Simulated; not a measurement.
Input (B3LYP-D3(BJ)/def2-TZVP):

Input:
```yaml
crystal:
  periodic: [false, false, false]
  atoms:
    - {symbol: Ti, position_ang: [-0.20016611, -0.38429411, -0.15280227]}
    - {symbol: O, position_ang: [1.48630000, -0.41919090, -0.28898897]}
    - {symbol: F, position_ang: [-0.52163518, -0.16115199, 1.50252050]}
    - {symbol: F, position_ang: [-0.70121906, 1.00676176, -0.99356304]}
basis:
  gaussian:
    orbitals: def2-TZVP
hamiltonian:
  xc: b3lyp
  dispersion: d3bj
total_charge: 1
magnetization: {spin_polarized: true, initial_magnetization: 1}
relax: {f_tol: 0.002, max_steps: 150}
```

Output:

```
Functional definition: B3LYP
integrals: 0.06 GiB planned
926 factors; their error is unknown
mean field: 0.68 GiB planned
mean field evaluation 1: about -30573.1077 eV, gradient 8.1e1 eV
mean field evaluation 2: about -30006.7900 eV, gradient 4.3e2 eV
mean field evaluation 4: about -30589.4425 eV, gradient 3.1e1 eV
mean field evaluation 8: about -30592.8201 eV, gradient 2.3e-1 eV
mean field evaluation 16: about -30592.9383 eV, gradient 3.3e-3 eV
mean field evaluation 32: about -30592.9383 eV, gradient 7.6e-5 eV
mean field -30592.93833255 eV, -1124.2697470830 hartree, gradient 7.3e-6 eV, S^2 0.758761; 4 other end points of the search recorded, 0 dependent functions left out
the calculation of the forces begins
reference -30592.93853865 eV, -1124.2697546570 hartree; 24, 23 occupied and 114, 115 virtual orbitals, 926 factors
relax step   1: F+E_penalty+E_count = -30593.03785739 eV  Δ(F+E_penalty+E_count) = +0.000e0 eV  max|allowed force component| = 2.885e0 eV/Å  Δτ_max = 0.0000 Å  (115 SCF iters, accepted)
these checks for a lower state are left out or cut short: starts, cluster_reference, orbital_swaps, neighbouring_geometries, increment
integrals: 0.05 GiB planned
926 factors; their error is unknown
mean field: 0.68 GiB planned
mean field -30593.06500356 eV, -1124.2744021566 hartree, gradient 6.1e-6 eV, S^2 0.760091; 0 other end points of the search recorded, 0 dependent functions left out
the calculation of the forces begins
reference -30593.06521242 eV, -1124.2744098320 hartree; 24, 23 occupied and 114, 115 virtual orbitals, 926 factors
relax step   2: F+E_penalty+E_count = -30593.16376947 eV  Δ(F+E_penalty+E_count) = -1.259e-1 eV  max|allowed force component| = 1.176e0 eV/Å  Δτ_max = 0.0386 Å  (64 SCF iters, accepted)
these checks for a lower state are left out or cut short: starts, cluster_reference, orbital_swaps, neighbouring_geometries, increment
integrals: 0.05 GiB planned
926 factors; their error is unknown
mean field: 0.68 GiB planned
mean field evaluation 64: about -30592.9962 eV, gradient 5.9e-2 eV
mean field -30593.11449758 eV, -1124.2762210283 hartree, gradient 4.4e-6 eV, S^2 0.762056; 0 other end points of the search recorded, 0 dependent functions left out
the calculation of the forces begins
reference -30593.11470571 eV, -1124.2762286770 hartree; 24, 23 occupied and 114, 115 virtual orbitals, 926 factors
relax step   3: F+E_penalty+E_count = -30593.21189631 eV  Δ(F+E_penalty+E_count) = -4.813e-2 eV  max|allowed force component| = 2.667e-1 eV/Å  Δτ_max = 0.1301 Å  (69 SCF iters, accepted)
these checks for a lower state are left out or cut short: starts, cluster_reference, orbital_swaps, neighbouring_geometries, increment
integrals: 0.05 GiB planned
926 factors; their error is unknown
mean field: 0.68 GiB planned
mean field -30593.11810115 eV, -1124.2763534572 hartree, gradient 2.0e-5 eV, S^2 0.762031; 0 other end points of the search recorded, 0 dependent functions left out
the calculation of the forces begins
reference -30593.11831047 eV, -1124.2763611492 hartree; 24, 23 occupied and 114, 115 virtual orbitals, 926 factors
relax step   4: F+E_penalty+E_count = -30593.21548482 eV  Δ(F+E_penalty+E_count) = -3.589e-3 eV  max|allowed force component| = 1.107e-2 eV/Å  Δτ_max = 0.0209 Å  (57 SCF iters, accepted)
these checks for a lower state are left out or cut short: starts, cluster_reference, orbital_swaps, neighbouring_geometries, increment
integrals: 0.05 GiB planned
926 factors; their error is unknown
mean field: 0.68 GiB planned
mean field -30593.11809336 eV, -1124.2763531708 hartree, gradient 2.3e-5 eV, S^2 0.762029; 0 other end points of the search recorded, 0 dependent functions left out
the calculation of the forces begins
reference -30593.11830265 eV, -1124.2763608620 hartree; 24, 23 occupied and 114, 115 virtual orbitals, 926 factors
relax step   5: F+E_penalty+E_count = -30593.21549100 eV  Δ(F+E_penalty+E_count) = -6.177e-6 eV  max|allowed force component| = 1.629e-3 eV/Å  Δτ_max = 0.0011 Å  (48 SCF iters, accepted)
integrals: 0.05 GiB planned
926 factors; their error is unknown
mean field: 0.68 GiB planned
mean field evaluation 96: about -29993.9638 eV, gradient 4.3e2 eV
mean field evaluation 128: about -30592.9954 eV, gradient 5.9e-1 eV
mean field -30593.11809336 eV, -1124.2763531708 hartree, gradient 2.3e-5 eV, S^2 0.762029; 5 other end points of the search recorded, 0 dependent functions left out
the calculation of the forces begins
reference -30593.11830265 eV, -1124.2763608620 hartree; 24, 23 occupied and 114, 115 virtual orbitals, 926 factors
Total energy: -30593.21570029 eV, -1124.2799401592 hartree
Atom 0 at    -0.182850    -0.253509    -0.092493 Å, force    -0.001515     0.000904     0.000531 eV/Å
Atom 1 at     1.565729    -0.481644    -0.324503 Å, force     0.000704    -0.000032    -0.000066 eV/Å
Atom 2 at    -0.564667    -0.232434     1.569719 Å, force     0.000305     0.000218    -0.001629 eV/Å
Atom 3 at    -0.754932     1.009711    -1.085557 Å, force     0.000506    -0.001090     0.001164 eV/Å
Dipole moment:    -0.217059    -0.604982    -0.267461 e Å
```

The spin state was set by rule; other spins were not relaxed.
